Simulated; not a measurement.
H2BO3, charge -1, singlet, at a GFN2-xTB geometry (a state made from the parent by changing its charge) (a gas-phase anion, which may not be bound at this level). Base run: CCSD/6-31G.

The input:
Input:
```yaml
crystal:
  periodic: [false, false, false]
  atoms:
    - {symbol: O, position_ang: [1.38853713, -0.51590583, 0.01051031]}
    - {symbol: B, position_ang: [0.20908749, -0.07768568, 0.00158265]}
    - {symbol: O, position_ang: [-1.00172711, -0.92452147, -0.01805196]}
    - {symbol: O, position_ang: [-0.15521681, 1.35437970, 0.00929466]}
    - {symbol: H, position_ang: [-1.79094674, -0.38149600, -0.00178848]}
    - {symbol: H, position_ang: [-1.10723642, 1.45830523, -0.02014885]}
basis:
  gaussian:
    orbitals: 6-31G
total_charge: -1
magnetization: {spin_polarized: false}
correlation: {method: ccsd}
```

Each row names what was changed in the base input (with any setting that the change needs).

```
change                                                             ΔE vs base (kcal/mol)  MP2 correlation (Eh)  CC correlation without the perturbative part (Eh)  basis functions
-----------------------------------------------------------------  ---------------------  --------------------  -------------------------------------------------  ---------------
base                                                                               0.000              -0.42543                                           -0.43142               40
lower_state_search = off                                                           0.000              -0.42543                                           -0.43142               40
method = bccd_t                                                                    -5.69              -0.42543                                           -0.42983               40
fitting = cc-pVTZ-JKFIT (mean field), cc-pVTZ-RIFIT (correlation)                  0.033              -0.42543                                           -0.43141               40
method = mp2                                                                         [?]              -0.42543                                                  -               40
diis_vectors = 4                                                                   0.000              -0.42543                                           -0.43142               40
electrons = all                                                                    -2.64              -0.43003                                           -0.43562               40
reference functional = pbe0                                                          [?]                     -                                                [?]               40
diis_vectors = 2                                                                   0.000              -0.42543                                           -0.43142               40
method = bccd                                                                        [?]              -0.42543                                           -0.42983               40
```

Q: What belongs in the gaps?

A: 
- method = mp2, ΔE vs base (kcal/mol): 3.76
- reference functional = pbe0, ΔE vs base (kcal/mol): 2.17
- reference functional = pbe0, CC correlation without the perturbative part (Eh): -0.44509
- method = bccd, ΔE vs base (kcal/mol): 1.00

A gas-phase anion may not be bound at this level; its values then depend on the basis.
